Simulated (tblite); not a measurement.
C₃H₉O₂Si, charge -1, singlet, geometry from GFN2-xTB (a state made from the parent by changing its charge); IPEA1-xTB in tblite 0.6.0.

The tblite input:
```
$ tblite run mol.xyz --method ipea1 --charge -1 --spin 0 --json tblite.json --no-restart

# file mol.xyz
15

C      2.25448555     0.05120584    -0.17381377
O      1.07759142    -0.59164621    -0.46347179
Si    -0.35498896     0.03193566     0.22413356
C     -0.94097293     1.34483251    -1.06799139
C     -1.51329180    -1.45706117    -0.10439502
O     -0.21804898     0.54407629     1.67102667
H      2.28590263     0.36571020     0.87544644
H      3.09944404    -0.62348737    -0.37033015
H      2.38479441     0.95363432    -0.79310480
H     -1.95318039     1.67516891    -0.84418045
H     -0.93425768     0.97435378    -2.09129606
H     -0.30174571     2.22585811    -1.03406564
H     -1.30463526    -2.26700491     0.58903886
H     -2.54351852    -1.14882038     0.05949363
H     -1.44062231    -1.85581587    -1.11210942
```

It wrote (shortened):

```
xTB calculator
 | screened Coulomb repulsion
 | Coulomb electrostatics
 |  * isotropic Klopman-Ohno-Mataga-Nishimoto electrostatics
 |  * onsite third-order electrostatics
 | DFT-D3(BJ) dispersion correction

halogen bonding energy    0.0000000000000E+00 Eh
repulsion energy          2.9521798352444E-01 Eh
dispersion energy        -5.3248779308039E-03 Eh
number of electrons       3.8000000000000E+01 e
integral cutoff           4.0000000000000E+01 bohr

------------------------------------------------------------
  cycle        total energy    energy error   density error
------------------------------------------------------------
      1     -23.80480375831  -2.4094697E+01   5.2824996E-01
      2     -24.01788067563  -2.1307692E-01   3.2591442E-01
      3     -23.95238894031   6.5491735E-02   1.6837949E-01
      4     -24.08474741346  -1.3235847E-01   1.3814445E-02
      5     -24.08559279060  -8.4537714E-04   3.9755231E-03
      6     -24.08568779052  -9.4999919E-05   7.3873997E-04
      7     -24.08568687368   9.1684484E-07   7.3919803E-04
      8     -24.08568924151  -2.3678320E-06   1.0667437E-04
      9     -24.08568930894  -6.7428100E-08   4.1525003E-05
     10     -24.08568931233  -3.3959964E-09   5.8080015E-06
------------------------------------------------------------

electronic energy        -2.4375582417928E+01 Eh
total energy             -2.4085689312335E+01 Eh

Post processing:
 | Mayer-Wiberg bond orders

[Info] JSON dump of results written to 'tblite.json'
```
